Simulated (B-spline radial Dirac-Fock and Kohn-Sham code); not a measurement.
## X-ray form factors of berkelium in several charge states

Calculated with a radial finite-basis atomic code, using relativistic Hartree-Fock (Dirac-Fock) wave functions, averaged over the configuration.

Configurations: Bk⁸⁺ [Xe] 4f14 5d10 5f6 6s2 6p3; Bk⁹⁺ [Xe] 4f14 5d10 5f6 6s2 6p2; Bk¹⁰⁺ [Xe] 4f14 5d10 5f5 6s2 6p2; Bk¹¹⁺ [Xe] 4f14 5d10 5f4 6s2 6p2. The first column is f₀ of Bk⁸⁺, the others are differences from it.

```csv
s (Å⁻¹),Bk⁸⁺,Δ Bk⁹⁺,Δ Bk¹⁰⁺,Δ Bk¹¹⁺
0,89.000,-1.000,-2.000,-3.000
0.1,86.675,-0.808,-1.678,-2.559
0.2,80.636,-0.390,-0.957,-1.555
0.3,72.926,-0.037,-0.301,-0.601
0.4,65.317,+0.107,+0.043,-0.046
0.5,58.651,+0.091,+0.121,+0.140
0.7,48.341,-0.025,+0.029,+0.087
0.9,40.892,-0.032,-0.013,+0.009
1.1,35.200,0.000,-0.012,-0.023
1.4,28.530,+0.012,-0.007,-0.028
```
